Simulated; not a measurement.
Values are calculated unless marked as measured or tabulated.
Problem. Rn XXXII, 55 electrons, occupied as [Kr] 4d10 4f9 (the NIST ground configuration). Level of theory: scalar-relativistic Kohn-Sham, exchange-only LDA, spin-polarised, spherical densities, point nucleus; open shells are filled with parallel spins first (spin-orbit coupling, left out, can overturn this in heavy ions) (a radial shooting solver on a logarithmic mesh with Libxc functionals). Some entries of the table are withheld. Estimate them.

orbital  occ.  eigenvalue (Ry)  <r> (bohr)
1s down     1        -7321.229     0.01504
1s up       1        -7321.227     0.01504
2s up       1        -1394.840     0.06324
2s down     1        -1394.812     0.06324
2p up       3        -1194.230     0.05800
2p down     3        -1194.207     0.05800
3s up       1        -398.1115      0.1629
3s down     1        -397.6377      0.1628
3p up       3        -341.3534      0.1656
3p down     3        -340.8659      0.1655
3d up       5        -287.2115      0.1501
3d down     5        -286.8277      0.1500
4s up       1              (1)         (2)
4s down     1              (3)         (4)
4p up       3        -128.1393      0.3682
4p down     3        -127.4836      0.3687
4d up       5        -107.3734      0.3764
4d down     5        -106.7285      0.3771
4f up       7        -85.39887      0.3625
4f down     2        -84.68212      0.3636

Solution. 
(1) 4s up eigenvalue (Ry): -147.4002
(2) 4s up <r> (bohr): 0.3477
(3) 4s down eigenvalue (Ry): -146.7075
(4) 4s down <r> (bohr): 0.3481

Time and hardware: the run behind this took 0.23 s of wall time on one thread (processor not recorded).
